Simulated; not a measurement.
`CCC(C)CS` + `C[SiH](O)S` → `CO[SiH](C)S` + `CCCCS`  (substitution at a C–C bond)

Gas-phase electronic energies from the program, PBE0-D4/def2-TZVP geometries. CCSD(T)/CBS is the MP2 limit (def2-TZVPP, def2-QZVPP) plus CCSD(T) − MP2 in def2-TZVPP, frozen cores. Functionals use def2-TZVPP. B3LYP here is the variant with VWN-RPA as its local correlation; programs differ in this. Each species was taken in one conformer, which may not be the lowest.

(1) Is it downhill or uphill in electronic energy at CCSD(T)/CBS, and by how much? (An estimate is asked.)

(2) What do these levels give: PBE0-D4, B3LYP-D4, ωB97X-V, ωB97M-V, r2SCAN, B3LYP, HF/def2-TZVPP, MP2/def2-TZVPP, MP2/def2-QZVPP, SCS-MP2/def2-QZVPP, HF/CBS(def2), CCSD/CBS(def2)? (Best estimate.)

Largest T1 diagnostic among the species: 0.011.

## Answers

(1) Computed: Uphill: ΔE = +60.9 kJ/mol.

(2) The program gave: PBE0-D4 57.1, B3LYP-D4 50.3, ωB97X-V 54.0, ωB97M-V 57.6, r2SCAN 55.3, B3LYP 44.8, HF/def2-TZVPP 38.4, MP2/def2-TZVPP 66.7, MP2/def2-QZVPP 67.1, SCS-MP2/def2-QZVPP 59.2, HF/CBS(def2) 37.5, CCSD/CBS(def2) 58.5 kJ/mol.

In def2-TZVPP, CCSD(T) changes the Hartree–Fock value by +21.3 kJ/mol (the triples alone add +2.4 kJ/mol) and MP2 changes it by +28.3 kJ/mol. The D4 term adds +5.5 kJ/mol with B3LYP and +3.1 kJ/mol with PBE0; it sums over pairs of atoms, weighted by their polarisabilities, and B3LYP, whose exchange is more repulsive, gets the larger term.

Wall-clock times of runs on species here (10 to 18 atoms): PBE0-D4/def2-TZVPP single point (4 runs), 3 to 8 s each on 2 to 4 threads, plus one NVIDIA H100 GPU for 2 of the runs; PBE0-D4/def2-TZVP vibrational analysis (2 runs), 2.5 to 4.7 min each on 2 to 4 threads. They ran on various AMD EPYC and Arm Neoverse processors. The hosts and some GPUs were shared, so the times are rough. The program was a development build.
